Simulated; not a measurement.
Gas-phase electronic energies from the program, PBE0-D4/def2-TZVP geometries. CBS: MP2 limit from def2 TZ/QZ plus the TZ coupled-cluster correction, frozen cores. This one scheme is used for every species. Functionals use def2-TZVPP. One conformer a species, not always the lowest.

Consider the ligand exchange at the Al–C bond: `[CH3][Al]([CH3])[F]` + CH₃OH → `C[O][Al]([CH3])[F]` + CH₄.

```json
{"level": "CAM-B3LYP-D4", "ΔE (kJ/mol)": "-149.9"}
{"level": "revPBE", "ΔE (kJ/mol)": "-132.2"}
{"level": "r2SCANh", "ΔE (kJ/mol)": "-144.8"}
{"level": "CCSD/def2-SVP", "ΔE (kJ/mol)": "-153.4"}
```

Question: What does CCSD(T)/CBS give? (Best estimate.)

Answer: Computed: -142.9 kJ/mol. The listed levels differ from it by -7.0, 10.7, -1.9, -10.5 kJ/mol.

Largest T1 diagnostic among the species: 0.012.

In def2-TZVPP, CCSD(T) changes the Hartree–Fock value by +9.5 kJ/mol (the triples alone add +1.1 kJ/mol) and MP2 changes it by +6.2 kJ/mol. Leaving LDA and LC-ωPBE aside and taking each functional with its dispersion term where it has one, the values, not all of them listed here, spread over 17.2 kJ/mol, from BHLYP-D4 to PBE-D4. At CCSD(T), def2-SVP lies −10.0 kJ/mol from the extrapolated value and def2-TZVPP −2.2 kJ/mol.

CCSD(T)/CBS has its own doubt, a few kJ/mol and more with outer-core shells, so smaller differences from it don't rank the levels.

Wall times of runs on species here (5 to 11 atoms): PBE-D4/def2-TZVPP single point (4 runs), 0.3 to 2.9 s each; PBE0-D4/def2-TZVP vibrational analysis (4 runs), 1.7 s to 2.5 min each. They ran on 2 to 4 threads of Arm Neoverse V2 (where recorded). Some hosts were shared, so the times are rough. The program was a development build.
